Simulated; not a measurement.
fac-V(acnac)3 (C₁₅H₂₄N₃O₃V). The state is a triplet with charge 0. Geometry PBE-D4/def2-SVP; atoms count from 1.

```csv
atom,x (Å),y (Å),z (Å)
C1,1.226,1.975,-1.974
C2,0.959,3.291,-2.666
C3,2.108,1.040,-2.534
C4,2.524,-0.152,-1.865
C5,3.730,-0.886,-2.409
C6,-2.663,0.777,0.429
C7,-3.696,1.457,1.299
C8,-3.054,0.113,-0.752
C9,-2.159,-0.527,-1.645
C10,-2.708,-1.159,-2.906
C11,1.104,0.322,2.960
C12,1.725,1.225,4.003
C13,0.508,-0.901,3.342
C14,0.028,-1.855,2.414
C15,-0.429,-3.206,2.924
N16,1.922,-0.583,-0.768
N17,-0.843,-0.589,-1.423
N18,-0.023,-1.622,1.103
O19,0.614,1.815,-0.846
O20,-1.449,0.862,0.847
O21,1.200,0.722,1.747
V22,0.223,0.139,0.104
H23,1.501,3.390,-3.626
H24,-0.131,3.397,-2.848
H25,1.248,4.127,-1.996
H26,2.613,1.303,-3.474
H27,3.692,-0.952,-3.515
H28,3.805,-1.912,-1.999
H29,4.664,-0.342,-2.152
H30,2.390,-1.387,-0.332
H31,-4.726,1.346,0.911
H32,-3.645,1.042,2.327
H33,-3.455,2.537,1.385
H34,-4.121,0.109,-1.010
H35,-3.802,-1.030,-2.997
H36,-2.484,-2.247,-2.930
H37,-2.230,-0.711,-3.804
H38,-0.329,-1.065,-2.177
H39,1.664,0.807,5.025
H40,2.787,1.413,3.746
H41,1.216,2.211,3.983
H42,0.508,-1.170,4.406
H43,-0.367,-3.281,4.026
H44,0.192,-4.017,2.487
H45,-1.479,-3.398,2.619
H46,-0.359,-2.429,0.564
```

Single mean-field runs in def2-TZVP are fitted with def2-universal-jkfit. Another isomer (triplet) lies 0.11 eV lower at PBE0-D4/def2-TZVP; other spin states weren't run for this one.

(1) Estimate the Mulliken populations of the heavy atoms from the PBE0/def2-TZVP orbitals of the program.

(2) Where does the spin sit?

(3) And the Mayer bond orders between heavy atoms (over 0.3)?

## Answers

(1) 
```json
{"atom": "C1", "charge (e)": "0.43", "spin (α − β)": "0.03", "d electrons": "–"}
{"atom": "C2", "charge (e)": "-0.39", "spin (α − β)": "0.00", "d electrons": "–"}
{"atom": "C3", "charge (e)": "-0.42", "spin (α − β)": "-0.01", "d electrons": "–"}
{"atom": "C4", "charge (e)": "0.22", "spin (α − β)": "0.05", "d electrons": "–"}
{"atom": "C5", "charge (e)": "-0.40", "spin (α − β)": "0.00", "d electrons": "–"}
{"atom": "C6", "charge (e)": "0.41", "spin (α − β)": "0.04", "d electrons": "–"}
{"atom": "C7", "charge (e)": "-0.39", "spin (α − β)": "0.00", "d electrons": "–"}
{"atom": "C8", "charge (e)": "-0.44", "spin (α − β)": "-0.02", "d electrons": "–"}
{"atom": "C9", "charge (e)": "0.27", "spin (α − β)": "0.06", "d electrons": "–"}
{"atom": "C10", "charge (e)": "-0.42", "spin (α − β)": "0.00", "d electrons": "–"}
{"atom": "C11", "charge (e)": "0.40", "spin (α − β)": "0.02", "d electrons": "–"}
{"atom": "C12", "charge (e)": "-0.39", "spin (α − β)": "0.00", "d electrons": "–"}
{"atom": "C13", "charge (e)": "-0.41", "spin (α − β)": "0.00", "d electrons": "–"}
{"atom": "C14", "charge (e)": "0.28", "spin (α − β)": "0.02", "d electrons": "–"}
{"atom": "C15", "charge (e)": "-0.42", "spin (α − β)": "0.00", "d electrons": "–"}
{"atom": "N16", "charge (e)": "-0.34", "spin (α − β)": "-0.10", "d electrons": "–"}
{"atom": "N17", "charge (e)": "-0.38", "spin (α − β)": "-0.09", "d electrons": "–"}
{"atom": "N18", "charge (e)": "-0.40", "spin (α − β)": "-0.05", "d electrons": "–"}
{"atom": "O19", "charge (e)": "-0.40", "spin (α − β)": "-0.02", "d electrons": "–"}
{"atom": "O20", "charge (e)": "-0.39", "spin (α − β)": "-0.03", "d electrons": "–"}
{"atom": "O21", "charge (e)": "-0.38", "spin (α − β)": "-0.03", "d electrons": "–"}
{"atom": "V22", "charge (e)": "0.58", "spin (α − β)": "2.13", "d electrons": "3.35"}
```
Mulliken values depend strongly on the basis.

(2) Summed by element: C 0.16, N -0.24, O -0.09, V 2.13, H 0.04, of 2 unpaired in all. Largest on single atoms: V22 2.13, N16 -0.10, N17 -0.09.

(3) N16–V22 0.55 (2.04 Å); N17–V22 0.61 (2.00 Å); N18–V22 0.59 (2.04 Å); O19–V22 0.67 (1.97 Å); O20–V22 0.62 (1.97 Å); O21–V22 0.59 (2.00 Å); C1–C2 0.97 (1.51 Å); C1–C3 1.44 (1.40 Å); C1–O19 1.31 (1.29 Å); C3–C4 1.28 (1.43 Å); C4–C5 0.95 (1.51 Å); C4–N16 1.58 (1.32 Å); C6–C7 0.96 (1.51 Å); C6–C8 1.42 (1.41 Å); C6–O20 1.35 (1.29 Å); C8–C9 1.38 (1.42 Å); C9–C10 0.94 (1.51 Å); C9–N17 1.48 (1.34 Å); C11–C12 0.97 (1.51 Å); C11–C13 1.40 (1.41 Å); C11–O21 1.39 (1.28 Å); C13–C14 1.39 (1.41 Å); C14–C15 0.94 (1.51 Å); C14–N18 1.48 (1.33 Å).
